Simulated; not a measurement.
System: MgCl$_{2}$, net charge 0, triplet state. 
Coordinates optimised at B3LYP-D3(BJ)/def2-TZVP:
```xyz
3

Mg     0.7686     0.7465     1.0083
Cl     0.6906    -0.0195    -1.2697
Cl    -1.2331    -0.5074     0.5579
```
Charge 0, spin multiplicity 3.

Basis-set convergence of Hartree-Fock and CCSD(T) correlation energies (hartree) with the program. Cores are frozen in MP2, double hybrids, RPA and coupled cluster. Open shells: UHF or UKS. Spin-orbit coupling is left out. No relativistic terms.

```tsv
basis	functions	E(HF)	E(corr, CCSD(T))
def2-SVPD	75	-1118.29588	-0.33870
def2-TZVPPD	137	[?]	[?]
```

Problem. Complete the blanks.

Solution. 
- def2-TZVPPD, E(HF): -1118.66531
- def2-TZVPPD, E(corr, CCSD(T)): -0.44901
